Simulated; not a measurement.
Reactions of CH$_{3}$FSeZn, SMILES `[F][Zn][CH2][SeH]`.

Gas-phase electronic energies from the program, PBE0-D4/def2-TZVP geometries. CCSD(T)/CBS adds triple-zeta CCSD(T) − MP2 to the extrapolated MP2 energy (def2 sets, frozen cores). This one scheme is used for every species. For Se outer-core shells are correlated without core-valence functions, which leaves a few kJ/mol of doubt a bond. Scalar relativity is left out up to krypton. One conformer a species, not always the lowest.

```csv
reaction,CCSD(T)/CBS(def2) (kJ/mol)
`[F][Zn][CH2][SeH]` + `[OH][AlH2]` → `[OH][AlH][Zn][F]` + `C[SeH]`,-60
`[F][Zn][CH2][SeH]` + H₂ → `[F][ZnH]` + `C[SeH]`,?
`[F][Zn][CH2][SeH]` + CH₃SH → `C[S][Zn][F]` + `C[SeH]`,?
`[F][Zn][CH2][SeH]` + `C=CS` → `C=C(S)C[SeH]` + `[F][ZnH]`,7
`[F][Zn][CH2][SeH]` + `OB(O)O` → `OB(O)[O][Zn][F]` + `C[SeH]`,-38
`[F][Zn][CH2][SeH]` + `O[SiH2]F` → `F[SiH2]OC[SeH]` + `[F][ZnH]`,?
`[F][Zn][CH2][SeH]` + `CNC` → `CNC[SeH]` + `[CH3][Zn][F]`,-11
`[F][Zn][CH2][SeH]` + `NC[SiH2]S` → `N[CH2][Zn][F]` + `S[SiH2]C[SeH]`,7
`[F][Zn][CH2][SeH]` + `CCO` → `CC(O)[SeH]` + `[CH3][Zn][F]`,-12
`[F][Zn][CH2][SeH]` + `CC(C)S` → `C[CH](S)[Zn][F]` + `CC[SeH]`,21
```

(1) Fill in the missing values. (Best estimate.)

Largest T1 diagnostic: 0.018, for `[F][ZnH]`.

## Answers

(1) The calculation gave: `[F][Zn][CH2][SeH]` + H₂ → `[F][ZnH]` + `C[SeH]`: -33.1 kJ/mol; `[F][Zn][CH2][SeH]` + CH₃SH → `C[S][Zn][F]` + `C[SeH]`: -88.8 kJ/mol; `[F][Zn][CH2][SeH]` + `O[SiH2]F` → `F[SiH2]OC[SeH]` + `[F][ZnH]`: +74.8 kJ/mol.

Wall times of runs on species here (2 to 12 atoms): PBE0-D4/def2-TZVP relaxation (25 runs), 0.15 to 90 s each on 2 to 4 threads, plus one NVIDIA H100 GPU for one of the runs; PBE0-D4/def2-TZVP vibrational analysis (17 runs), 0.15 s to 2.6 min each on 2 to 4 threads. They ran on various AMD EPYC, Arm Neoverse and Intel Xeon processors (where recorded). Some hosts and some GPUs were shared, so the times are rough. The program was a development build.
